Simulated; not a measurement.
# K₂Be₂PbF₈, molecular dynamics

The command:

```bash
dft run input.yaml --threads 2 --pin off --max-ram 2560MiB --backend cpu --events-out ev --progress --plain --runs-dir out
```

The input file (plane waves):

```yaml
crystal:
  lattice:
    - [5.568746, 0.0, 0.0]
    - [-2.787778, -4.822591, 0.0]
    - [0.0, 0.0, 18.695935]
  atoms:
    - { symbol: Be, position: [0.835642, 0.163742, 0.269201] }
    - { symbol: Be, position: [0.506846, 0.516029, 0.097177] }
    - { symbol: K, position: [0.84425, 0.160648, 0.039737] }
    - { symbol: K, position: [0.50407, 0.51696, 0.329831] }
    - { symbol: F, position: [0.840525, 0.168296, 0.183765] }
    - { symbol: F, position: [0.498284, 0.480169, 0.183925] }
    - { symbol: Pb, position: [0.167329, 0.836627, 0.190448] }
    - { symbol: F, position: [0.987873, 0.010327, 0.29221] }
    - { symbol: F, position: [0.524412, 0.001707, 0.298453] }
    - { symbol: F, position: [0.975359, 0.471507, 0.296383] }
    - { symbol: F, position: [0.338788, 0.643096, 0.076759] }
    - { symbol: F, position: [0.343533, 0.199597, 0.080071] }
    - { symbol: F, position: [0.811194, 0.656696, 0.083516] }
kpoints:
  mp_grid: { grid: [3, 3, 1] }
magnetization:
  spin_polarized: false
scf:
  occupations: { method: gaussian, width: 0.1 }
hamiltonian:
  pseudopotentials: { kind: paw }
  xc: pbe
basis:
  ecutwfc: 420
md:
  timestep: 1.0
  n_steps: 30
  ensemble: nve
  temperature: 100.0
  initial_velocities: maxwell_boltzmann
  seed: 798266
```

The trajectory:

```
t (fs)  ΔF (eV)  E_kin (eV)  T (K)  Δconserved (meV)  SCF
   0.0    0.000       0.155    100               0.0    8
   1.0   -0.005       0.160    103               0.0    6
   2.0   -0.021       0.176    113              -0.1    6
   3.0   -0.045       0.200    129              -0.2    7
   4.0   -0.078       0.233    150              -0.3    7
   5.0   -0.116       0.271    175              -0.5    4
   6.0   -0.157       0.312    201              -0.7    3
   7.0   -0.198       0.353    227              -0.9    3
   8.0   -0.236       0.390    252              -1.0    2
   9.0   -0.268       0.422    272              -1.2    4
  10.0   -0.292       0.446    288              -1.2    7
  11.0   -0.307       0.461    297              -1.3    4
  12.0   -0.312       0.466    301              -1.2    3
  13.0   -0.309       0.463    299              -1.1    4
  14.0   -0.299       0.453    292              -0.9    2
  15.0   -0.285       0.439    283              -0.8    3
  16.0   -0.269       0.423    273              -0.6    2
  17.0   -0.253       0.408    263              -0.5    3
  18.0   -0.241       0.395    255              -0.4    2
  19.0   -0.232       0.386    249              -0.4    3
  20.0   -0.226       0.381    246              -0.4    7
  21.0   -0.224       0.379    244              -0.5    4
  22.0   -0.225       0.380    245              -0.5    3
  23.0   -0.228       0.382    247              -0.6    2
  24.0   -0.231       0.386    249              -0.6    3
  25.0   -0.235       0.390    251              -0.6    3
  26.0   -0.239       0.394    254              -0.6    3
  27.0   -0.243       0.397    256              -0.6    2
  28.0   -0.246       0.400    258              -0.6    3
  29.0   -0.248       0.403    260              -0.6    2
  30.0   -0.251       0.405    261              -0.6    7
```

Starting velocities (Å/ps):

```xyz
13
Lattice="5.569 0.000 0.000 -2.788 -4.823 0.000 0.000 0.000 18.696" Properties=species:S:1:pos:R:3:velocities:R:3 pbc="T T T" t=0
Be    4.197   -0.790    5.033    2.402    4.396   -0.921
Be    1.384   -2.489    1.817    2.520   -3.329    2.191
K     4.254   -0.775    0.743    0.615    0.442    2.446
K     1.366   -2.493    6.166    0.273   -0.309    0.396
F     4.211   -0.812    3.436   -2.076   -1.446   -2.725
F     1.436   -2.316    3.439   -1.388   -1.420   -1.493
Pb   -1.401   -4.035    3.561    0.416    0.069    0.310
F     5.472   -0.050    5.463    2.334    1.855   -4.482
F     2.916   -0.008    5.580   -3.336   -1.485   -3.108
F     4.117   -2.274    5.541    0.387    0.433   -0.097
F     0.094   -3.101    1.435   -2.593   -2.076    1.832
F     1.357   -0.963    1.497   -2.104    1.032   -3.259
F     2.687   -3.167    1.561    0.081    1.574    3.499
```

Frame at 10.0 fs, forces in eV/Å:

```xyz
13
Lattice="5.569 0.000 0.000 -2.788 -4.823 0.000 0.000 0.000 18.696" Properties=species:S:1:pos:R:3:forces:R:3 pbc="T T T" t=10.0
Be    4.188   -0.765    4.978   -0.332   -0.458   -0.332
Be    1.398   -2.445    1.935   -0.460    0.543    0.016
K     4.259   -0.771    0.774   -0.076   -0.063    0.403
K     1.369   -2.494    6.165    0.034    0.143   -0.398
F     4.188   -0.823    3.418   -0.102    0.136    0.267
F     1.416   -2.338    3.447   -0.215   -0.122    1.412
Pb   -1.396   -4.034    3.563    0.048    0.015   -0.658
F     5.501   -0.030    5.427   -0.214   -0.102    0.241
F     2.889   -0.026    5.544    0.389   -0.054   -0.169
F     4.125   -2.265    5.541    0.185    0.315   -0.092
F     0.058   -3.139    1.441    0.415   -0.143    0.054
F     1.340   -0.942    1.445    0.195    0.041   -0.255
F     2.706   -3.168    1.573    0.133   -0.250   -0.487
```

Frame at 20.0 fs, forces in eV/Å:

```xyz
13
Lattice="5.569 0.000 0.000 -2.788 -4.823 0.000 0.000 0.000 18.696" Properties=species:S:1:pos:R:3:forces:R:3 pbc="T T T" t=20.0
Be    4.147   -0.784    4.897    0.324   -0.103    1.017
Be    1.372   -2.343    2.051    0.000   -0.832   -1.868
K     4.262   -0.770    0.815   -0.126   -0.005    0.149
K     1.373   -2.492    6.154    0.013    0.115   -0.249
F     4.159   -0.828    3.411   -0.088    0.026   -0.589
F     1.386   -2.368    3.527   -0.154    0.185    1.205
Pb   -1.392   -4.034    3.562   -0.008    0.210   -0.762
F     5.520   -0.015    5.403   -0.669   -0.296   -0.049
F     2.881   -0.046    5.500    0.284    0.043   -0.150
F     4.143   -2.242    5.535    0.131    0.125   -0.229
F     0.038   -3.185    1.449    0.888    0.467    0.640
F     1.334   -0.920    1.380    0.154   -0.403    0.540
F     2.733   -3.181    1.561   -0.750    0.469    0.344
```

Frame at 30.0 fs, forces in eV/Å:

```xyz
13
Lattice="5.569 0.000 0.000 -2.788 -4.823 0.000 0.000 0.000 18.696" Properties=species:S:1:pos:R:3:forces:R:3 pbc="T T T" t=30.0
Be    4.136   -0.812    4.901    0.539    0.414    0.169
Be    1.345   -2.323    2.009    0.277   -1.185    0.063
K     4.263   -0.768    0.861   -0.164    0.011    0.028
K     1.378   -2.487    6.136    0.006    0.086   -0.102
F     4.125   -0.831    3.380   -0.027   -0.063   -0.176
F     1.347   -2.387    3.656   -0.099    0.349   -1.170
Pb   -1.388   -4.032    3.558   -0.010    0.199   -0.469
F     5.507   -0.014    5.378   -0.565   -0.243   -0.013
F     2.887   -0.064    5.450   -0.045    0.204    0.132
F     4.167   -2.214    5.521    0.088   -0.489    0.033
F     0.062   -3.209    1.485    0.794    0.631    0.463
F     1.334   -0.916    1.340    0.078   -0.526    0.653
F     2.725   -3.173    1.564   -0.873    0.612    0.389
```

Over 30 fs the atoms moved 0.14 Å in the root mean square, Be2 the most (0.26 Å); the mean temperature of the second half was 256 K.

Caveats: stress and pressure are means over slab and vacuum; the k mesh is coarse if the cell is a metal; a short run, far from equilibrium.

Time: 120 s of wall time on 2 CPU thread(s) of a shared host, from atoms.
